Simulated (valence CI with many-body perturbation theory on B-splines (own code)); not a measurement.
## Es86+: input, log and results

Computed by relativistic CI+MBPT: three valence electrons over a frozen Dirac-Fock core [Ne], a basis of 6 s, 6 p, 5 d, 3 f, 1 g functions for each j, with the two-electron term Σ2, the three-electron term Σ3, Breit, model QED; selected single and double excitations, second order for the rest, scaled by the run's own slope (own B-spline code, finite nucleus).

Command, and the settings that its task file holds:

```sh
python run_cv.py task.json out
```

```
atom Es  Z=99  mass_number=252  rms_radius_fm=5.8505
core [Ne]
valence 3s2 3p1
avg = 1
basis = S
breit = 1
cap = 10000
capref = 1200
cscale = 1
de = 0.0
dress = 0
eps = 2e-08
extrap = 1
h = 0.27
hh = 1
l2 = 3
lcore = 6
maxit = 60
n2 = 5
natural = 1
nlev = 21
nno = [3, 3, 3, 2, 1]
nroot = 26
nsp = [3, 3, 2, 1, 0]
pt2 = 1
qed = 1
rpa = 1
s1 = 0
s2 = 1
s3 = 1
screen = 1
tol = 2e-05
whole = 1
```

It took 6.9 s on 1 thread of Arm Neoverse V2, on a shared host.

Log. The first blocks belong to the next ion, which gives the ionisation energy. Fields: 2J, parity (1 odd), roots, reference size, generating configurations, candidates as configurations/state functions, variational space P, stored matrix elements, Davidson steps; e2 is the range of second-order energies in hartree. The first line gives the box (bohr), its intervals, the orbitals and the steps of their self-consistent field. Window is the range of levels sought, series limit the energy at which the first omitted orbital would enter, core excitation an estimate of the first excitation out of the core, left out the lowest levels not solved, and shifts from estimates the range by which levels moved from their first estimate, all in cm⁻¹.

```
rmax 1.0 intervals 52 orbitals 36 references ['3s2 3p', '3s2 3d', '3s 3p2', '3s 3p 3d', '3p3'] scf 2 t 0.5
2J=0 par=0 roots 2 ref 15 generators 2 cand 92/92 P 106/106 nnz 0 it 0
2J=0 par=0 roots 2 ref 15 generators 4 cand 1/1 P 106/106 nnz 0 it 0
   second order: generators 4 cand 1/1 e2 -0.00000 -0.00000
reference levels 433, estimated 86, window 27247613 1/cm; series limit 77917117, core excitation 120060004
2J=1 par=1 roots 3 ref 37 generators 4 cand 35/43 P 1012/1481 nnz 0 it 2
2J=1 par=1 roots 3 ref 37 generators 6 cand 138/230 P 1029/1502 nnz 0 it 3
   second order: generators 9 cand 121/209 e2 -0.00000 -0.00000
2J=1 par=0 roots 4 ref 41 generators 6 cand 91/107 P 1100/1638 nnz 0 it 3
2J=1 par=0 roots 4 ref 41 generators 8 cand 64/77 P 1127/1670 nnz 0 it 4
   second order: generators 9 cand 37/45 e2 -0.00000 -0.00000
2J=3 par=1 roots 6 ref 60 generators 7 cand 138/281 P 1280/2650 nnz 1.2e+06 it 4
2J=3 par=1 roots 6 ref 60 generators 10 cand 95/190 P 1308/2712 nnz 1.2e+06 it 4
   second order: generators 13 cand 67/128 e2 -0.00000 -0.00000
2J=3 par=0 roots 6 ref 65 generators 6 cand 84/150 P 1287/2654 nnz 1.2e+06 it 3
2J=3 par=0 roots 6 ref 65 generators 11 cand 89/170 P 1303/2684 nnz 1.2e+06 it 4
   second order: generators 13 cand 73/140 e2 -0.00000 -0.00000
2J=5 par=0 roots 5 ref 63 generators 7 cand 230/541 P 1259/2805 nnz 1.3e+06 it 3
2J=5 par=0 roots 5 ref 63 generators 11 cand 132/298 P 1298/2880 nnz 1.4e+06 it 4
   second order: generators 11 cand 93/223 e2 -0.00000 -0.00000
2J=5 par=1 roots 4 ref 55 generators 5 cand 221/539 P 1207/2719 nnz 1.3e+06 it 3
2J=5 par=1 roots 4 ref 55 generators 7 cand 163/373 P 1240/2806 nnz 1.3e+06 it 5
   second order: generators 9 cand 130/286 e2 -0.00000 -0.00000
2J=7 par=1 roots 2 ref 36 generators 3 cand 185/428 P 1069/2351 nnz 0 it 3
2J=7 par=1 roots 2 ref 36 generators 4 cand 131/305 P 1102/2432 nnz 0 it 3
   second order: generators 5 cand 98/224 e2 -0.00000 -0.00000
left out: unestimated 39514048, estimated 29384934, shifts from estimates -0 to 1
operators 0.4
```

The Davidson iterations converged. The settings are bad on purpose, so the numbers may not be properties of the ion.

The last digits are not significant, and no measured levels were compared; by estimate large intervals hold to a few tenths of a per cent, small ones and those within an open d or f shell to about a per cent.

```
Valence energy                            : -1585.557 hartree
Ionisation energy                         : 14025 eV (NIST: 14030 ± 240 eV (theoretical))
Reference configurations for the orbitals : 3s2 3p, 3s2 3d, 3s 3p2, 3s 3p 3d, 3p3
Radial orbitals                           : 36
Box radius                                : 0.9688 bohr
Largest variational space                 : 2880
Lowest levels                             : (3s^2 3p1/2) J=1/2 0.0, (3s 3p1/2^2) J=1/2 276.8, (3s^2 3p3/2) J=3/2 1539.1, (3s 3p1/2 3p3/2) J=3/2 [a] 1767.9, (3s 3p1/2 3p3/2) J=5/2 1795.6, (3s 3p1/2 3p3/2) J=3/2 [b] 1817.4, (3s 3p1/2 3p3/2) J=1/2 1839.8, (3s^2 3d3/2) J=3/2 1888.5, (3s 3p1/2 3d3/2) J=3/2 [a] 2070.3, (3s 3p1/2 3d3/2) J=5/2 2100.3, (3p1/2^2 3p3/2) J=3/2 2100.4, (3s 3p1/2 3d3/2) J=1/2 2142.5, (3s 3p1/2 3d3/2) J=3/2 [b] 2162.5, (3s^2 3d5/2) J=5/2 2178.7 eV
```

Levels are named by their leading jj configuration (3d3/2^4 stands for four electrons in 3d with j = 3/2), which in mixed levels can hold well under half, so a name can repeat and another be missing. Letters in brackets count levels of one name in rising energy.
